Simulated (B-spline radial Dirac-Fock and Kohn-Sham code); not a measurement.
## Ionisation of each subshell: Cm⁺

System: Cm⁺, [Rn] 5f8 7s1 (an excited configuration); nuclear rms radius 5.8153 fm (A = 247).

Input of the calculation (task.json; shells as n, l, electrons):

```json
{"items": [{
  "Z": 96,
  "q": 1,
  "cfg": [[1, 0, 2], [2, 0, 2], [2, 1, 6], [3, 0, 2], [3, 1, 6], [3, 2, 10], [4, 0, 2], [4, 1, 6], [4, 2, 10], [4, 3, 14], [5, 0, 2], [5, 1, 6], [5, 2, 10], [5, 3, 8], [6, 0, 2], [6, 1, 6], [7, 0, 1]],
  "A": 247,
  "rrms": 5.8153,
  "do": ["binding"]
}]}
```

Command: `python xray_run.py task.json out`

Calculated with a radial B-spline solver, using Dirac-Fock energy differences between relaxed states, corrected for Breit and QED terms. Correlation energy is missing from these numbers. Energies are counted from the vacuum level. Subshells whose hole state is unreliable or did not converge are left out.

All terms are in eV, carry their sign (relaxation lowers the binding energy) and add up to the binding energy; ⟨r⟩ is the mean radius of the orbital in the initial state.

```
subshell  −ε (Koopmans)  relaxation    Gaunt  retardation      QED  binding energy  ⟨r⟩ (bohr)
      1s       129206.6     -110.84  -617.45        60.02  -298.46        128239.9       0.013
      2s        24730.7      -67.35   -76.81         6.07   -50.79         24541.8       0.053
   2p1/2        23857.8      -73.47  -129.03        11.87    -5.05         23662.1       0.043
   2p3/2        19113.4      -66.53   -79.85        19.49    -6.88         18979.7       0.053
      3s         6420.7      -39.53   -15.50         1.25   -11.94          6355.0       0.138
   3p1/2         6023.1      -41.24   -25.91         1.92    -1.56          5956.4       0.129
   3p3/2         4907.2      -37.39   -15.52         4.00    -1.88          4856.4       0.148
   3d3/2         4287.5      -41.27   -11.56         1.15     0.80          4236.6       0.128
   3d5/2         4068.3      -40.04    -8.14         1.26     0.26          4021.6       0.134
      4s         1727.6      -19.94    -3.66         0.30    -3.22          1701.1       0.298
   4p1/2         1544.8      -20.15    -6.20         0.44    -0.35          1518.5       0.296
   4p3/2         1244.0      -18.10    -3.34         0.98    -0.45               ?       0.332
   4d3/2          954.0      -18.48    -1.97         0.16     0.24           933.9       0.328
   4d5/2          899.1      -17.89    -1.14         0.20     0.11           880.4       0.338
   4f5/2          516.7      -18.92     0.00        -0.10     0.22           497.9       0.324
   4f7/2          502.1      -18.60     0.38        -0.09     0.17           484.0       0.330
      5s          410.0       -9.24    -0.83         0.06    -0.82           399.2       0.618
   5p1/2          334.5       -8.87    -1.38         0.08    -0.06           324.2       0.640
   5p3/2          260.2       -7.66    -0.66         0.22    -0.09           252.1       0.717
   5d3/2          146.7       -6.70    -0.25         0.01     0.07           139.8       0.795
   5d5/2          135.3       -6.32    -0.08         0.02     0.04           128.9       0.823
      5f          15.53       -3.34     0.12        -0.02     0.03           12.32       1.278
   6p1/2          45.20       -1.95    -0.22         0.01     0.00           43.04       1.532
   6p3/2          32.62       -1.34    -0.08         0.03     0.00           31.22       1.790
      7s          11.03       -0.06    -0.01         0.00    -0.02           10.95       3.898
```

Question: Which binding energy belongs in the row of 4p3/2?

Answer: 1223.1 eV, the sum of the terms in that row (to rounding).

For the deepest level, K (1s), the Breit terms make up -0.435 % of the binding energy, QED -0.233 % and orbital relaxation -0.086 %.

Spin-orbit splittings: 2p 4682.5 eV, 3p 1100.0 eV, 3d 215.0 eV, 4p 295.4 eV, 4d 53.53 eV, 4f 13.97 eV, 5p 72.19 eV, 5d 10.88 eV.
